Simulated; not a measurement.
# Molecular dynamics of ClFH₆Si₂

Input file:

```yaml
crystal:
  periodic: [false, false, false]
  atoms:
    - { symbol: Si, position_ang: [-0.701041, 0.627807, -0.195448] }
    - { symbol: F, position_ang: [0.746582, 2.018332, -0.018628] }
    - { symbol: H, position_ang: [-1.770664, 0.57775, -1.231058] }
    - { symbol: H, position_ang: [-1.303224, 1.483724, 0.878628] }
    - { symbol: Si, position_ang: [0.086611, -1.375499, 0.706008] }
    - { symbol: H, position_ang: [1.212997, 1.634708, -0.838292] }
    - { symbol: Cl, position_ang: [0.916986, 0.394265, -2.001591] }
    - { symbol: H, position_ang: [0.027087, -2.448277, -0.327299] }
    - { symbol: H, position_ang: [-0.716337, -1.772935, 1.903953] }
    - { symbol: H, position_ang: [1.501106, -1.139875, 1.123826] }
basis:
  gaussian: { orbitals: def2-SVP }
hamiltonian:
  xc: pbe0
  dispersion: d4
md:
  timestep: 0.5
  n_steps: 200
  ensemble: nve
  temperature: 300.0
  initial_velocities: maxwell_boltzmann
  seed: 6067
```

Command:

```bash
$ dft run input.yaml --threads 2 --pin off --max-ram 3072MiB --backend cpu --events-out ev --progress --plain --runs-dir out
```

It starts at the highest image of a converged band, a first-order saddle point between two minima.

Output, in part (step lines, the closing report, with atoms numbered from 0):

```
md step     0: t =     0.00 fs  T =   300.0 K  F+E_penalty+E_count = -31068.12965053 eV  E_kin = 0.310224 eV  conserved = -31067.81942653 eV  (23 SCF iters)
md step     1: t =     0.50 fs  T =   295.7 K  F+E_penalty+E_count = -31068.12516424 eV  E_kin = 0.305777 eV  conserved = -31067.81938759 eV  (25 SCF iters)
md step     2: t =     1.00 fs  T =   283.1 K  F+E_penalty+E_count = -31068.11206015 eV  E_kin = 0.292784 eV  conserved = -31067.81927612 eV  (25 SCF iters)
md step     3: t =     1.50 fs  T =   264.0 K  F+E_penalty+E_count = -31068.09211454 eV  E_kin = 0.273003 eV  conserved = -31067.81911177 eV  (25 SCF iters)
md step     4: t =     2.00 fs  T =   240.8 K  F+E_penalty+E_count = -31068.06794310 eV  E_kin = 0.249022 eV  conserved = -31067.81892116 eV  (25 SCF iters)
md step     5: t =     2.50 fs  T =   216.5 K  F+E_penalty+E_count = -31068.04257490 eV  E_kin = 0.223841 eV  conserved = -31067.81873419 eV  (25 SCF iters)
md step     6: t =     3.00 fs  T =   193.8 K  F+E_penalty+E_count = -31068.01898531 eV  E_kin = 0.200408 eV  conserved = -31067.81857774 eV  (25 SCF iters)
md step     7: t =     3.50 fs  T =   175.2 K  F+E_penalty+E_count = -31067.99965996 eV  E_kin = 0.181186 eV  conserved = -31067.81847433 eV  (26 SCF iters)
[... lines left out ...]
Total energy: -31068.83298862 eV, -1141.7585531204 hartree
Atom 0 at    -0.940268     0.034518    -0.742190 Å, force     1.619023     0.466841     0.167722 eV/Å
Atom 1 at     1.512088     2.458169     0.594039 Å, force    -0.013719    -0.174214    -0.830119 eV/Å
Atom 2 at    -1.963275    -0.573354    -1.586132 Å, force    -0.344931    -0.313598    -0.340906 eV/Å
Atom 3 at    -1.546594     1.194957    -0.006561 Å, force     0.190921     0.167784    -0.441538 eV/Å
Atom 4 at     0.059412    -1.287589     0.961840 Å, force    -0.539416    -0.693802    -0.982294 eV/Å
Atom 5 at     1.601708     2.353235    -0.334175 Å, force    -0.124531    -0.066987     0.725574 eV/Å
Atom 6 at     0.723437     0.561446    -2.110248 Å, force    -1.204199    -0.068905     1.015105 eV/Å
Atom 7 at    -0.265151    -2.752910     0.646553 Å, force     0.231323     0.552815     0.217448 eV/Å
Atom 8 at    -0.592944    -0.913716     2.230270 Å, force    -0.021591     0.080464     0.348617 eV/Å
Atom 9 at     1.519291    -1.061607     0.939175 Å, force     0.207120     0.049603     0.120391 eV/Å
Dipole moment:    -0.269026    -0.216628    -0.040464 e Å
```

The steps, from the saved trajectory:

```tsv
time (fs)	T (K)	potential energy less start (eV)	conserved less start (meV/atom)
0	300	0.000	0.00
3	194	0.111	0.08
6	162	0.143	0.05
9	129	0.177	0.06
12	124	0.183	0.08
15	223	0.080	0.02
18	197	0.108	0.07
21	184	0.120	0.06
24	151	0.154	0.05
27	112	0.195	0.10
30	220	0.083	0.02
33	208	0.096	0.07
36	231	0.072	0.06
39	239	0.064	0.04
42	210	0.095	0.10
45	320	-0.020	0.03
48	357	-0.058	0.09
51	481	-0.186	0.05
54	592	-0.302	0.04
57	637	-0.347	0.09
60	774	-0.489	0.02
63	791	-0.507	0.08
66	856	-0.575	0.06
69	913	-0.634	0.02
72	868	-0.586	0.09
75	926	-0.647	0.04
78	929	-0.650	0.07
81	997	-0.720	0.06
84	1093	-0.820	0.04
87	1104	-0.830	0.09
90	1169	-0.898	0.02
93	1114	-0.841	0.06
96	1066	-0.791	0.07
99	1023	-0.747	0.04
```

All steps were run. The conserved energy stayed within 0.11 meV per atom of its start (net change 0.056 meV per atom), so the integration is sound. The kinetic energy rose, since the run started high on the potential surface and went downhill. It ends in pieces (ClH5Si2 + FH), so much of that is their flight and rotation, not heat. A run of 0.1 ps of so small a system gives no equilibrium averages. The orbitals stay closed-shell, which can raise the energy where a bond breaks towards radicals; this wasn't checked here.

Between its relaxed ends the band would form Si1–Cl7, F2–H6 and break Si1–F2, H6–Cl7. These pairs go: Si1–Cl7 2.44 → 2.22 Å, F2–H6 1.02 → 0.94 Å, Si1–F2 2.02 → 3.70 Å, H6–Cl7 1.73 → 2.67 Å. In the last frame they stand as after the step (other bonds may differ from the relaxed reactants and products). It ends as ClH5Si2 + FH. Pairs count as bonded within 1.25 times the sum of covalent radii (0.12 Å more for H–H).

Last frame:

```xyz
10
Properties=species:S:1:pos:R:3
Si -0.940 0.035 -0.742
F 1.512 2.458 0.594
H -1.963 -0.573 -1.586
H -1.547 1.195 -0.007
Si 0.059 -1.288 0.962
H 1.602 2.353 -0.334
Cl 0.723 0.561 -2.110
H -0.265 -2.753 0.647
H -0.593 -0.914 2.230
H 1.519 -1.062 0.939
```

Run time: 8.4 min on 2 threads of Intel(R) Xeon(R) Platinum 8488C (Sapphire Rapids) (shared host), peak memory 0.23 GiB.
